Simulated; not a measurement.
A made-up structure of C2H3OSi (charge -1), singlet:

```tsv
atom	x (Å)	y (Å)	z (Å)
C1	-0.6521	0.6976	0.8426
C2	0.2074	0.0790	0.0258
O3	1.0334	-0.9441	0.2980
Si4	1.2432	-0.3989	-1.4378
H5	-0.7646	0.3963	1.8842
H6	2.3690	0.0517	-2.1767
H7	0.1942	-1.3455	-2.0892
```

It is relaxed with PBE-D4/def2-SVPD and then PBE0-D4/def2-TZVPD. Atoms count as bonded within 1.22 times the sum of their covalent radii (H–H: 0.88 Å). The end point is not checked to be a true minimum.

(1) Does its bonding change? (A judgement: the text doesn't fix the answer.)

## Answers

(1) Computed: Yes. Formed: none; broken: C2–O3.

Where it ends: The first stage lowers the energy by 3.55 eV in 19 steps. It ends as C₂H₃OSi ([CH][C][SiH2][O]), total charge -1:
C1  (-0.566, 0.760, 0.951)
C2  (0.110, 0.147, 0.151)
O3  (1.955, -2.037, -0.492)
Si4  (1.172, -0.827, -1.079)
H5  (-1.155, 1.291, 1.661)
H6  (1.978, 0.309, -1.688)
H7  (0.136, -1.109, -2.156)
(Å)

Labels in which every atom is bracketed show which atoms are joined, not bond orders.

For scale, one of the runs: PBE0-D4/def2-TZVPD relaxation, 184 basis functions, launched by `dft run in.yaml --threads 2 --pin off --events-out ev --progress --plain --max-ram 4352MiB`. Hardware: 2 CPU threads of an Arm Neoverse V1, shared host. Wall time about 34 s.
